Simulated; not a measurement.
The numbers below are computed, except where a source is named.
The nuclear charge of the hassium ion Hs+ is varied continuously with 107 electrons held in [Rn] 5f14 6d5 7s2. Level of theory: Dirac Kohn-Sham, LDA (Slater exchange, Perdew-Wang correlation), spin-unpolarised, spherical densities, finite nucleus; open shells are shared between the two j in proportion to 2j + 1; Fermi nuclear charge, rms radius 5.97 fm (estimated from 0.836 A^(1/3) + 0.57 fm) (a radial shooting solver on a logarithmic mesh with Libxc functionals). By the Hellmann-Feynman theorem dE/dZ = E(electron-nucleus)/Z, the electronic potential at the nucleus (averaged over a nucleus of fixed radius).

Z      E (hartree)  E(electron-nucleus)/Z (hartree)   HOMO  e(HOMO) (eV)  <r> HOMO (bohr)
107    -41772.7680                         -1057.06  6d5/2        -4.065            2.302
107.1  -41878.5780                         -1059.15  6d5/2        -4.911            2.264
107.2  -41984.5972                         -1061.24  6d5/2        -5.783            2.230
107.3  -42090.8262                         -1063.34  6d5/2        -6.681            2.198
107.4  -42197.2653                         -1065.44  6d5/2        -7.602            2.167
107.5  -42303.9150                         -1067.55  6d5/2        -8.546            2.139
107.6  -42410.7757                         -1069.66  6d5/2        -9.513            2.112
107.7  -42517.8480                         -1071.78  6d5/2       -10.500            2.087
107.8  -42625.1324                         -1073.90  6d5/2       -11.509            2.062
107.9  -42732.6292                         -1076.03  6d5/2       -12.537            2.039
108    -42840.3390                         -1078.16  6d5/2       -13.584            2.017
108.1  -42948.2622                         -1080.30  6d5/2       -14.651            1.996
108.2  -43056.3995                         -1082.44  6d5/2       -15.736            1.976
108.3  -43164.7512                         -1084.59  6d5/2       -16.838            1.957
108.4  -43273.3179                         -1086.74  6d5/2       -17.959            1.938
108.5  -43382.1002                         -1088.90  6d5/2       -19.096            1.920
108.6  -43491.0984                         -1091.06  6d5/2       -20.250            1.903
108.7  -43600.3132                         -1093.23  6d5/2       -21.421            1.886
108.8  -43709.7451                         -1095.41  6d5/2       -22.608            1.870
108.9  -43819.3946                         -1097.58  6d5/2       -23.810            1.854
109    -43929.2622                         -1099.77  6d5/2       -25.029            1.839

The central difference of E at Z = 108 is -1078.165 hartree, to compare with the third column; the second derivative is -21.3 hartree.

Timing: 21 timed runs behind this needed 0.21 to 0.23 s of wall time each (median 0.22 s), on one thread (processor not recorded).
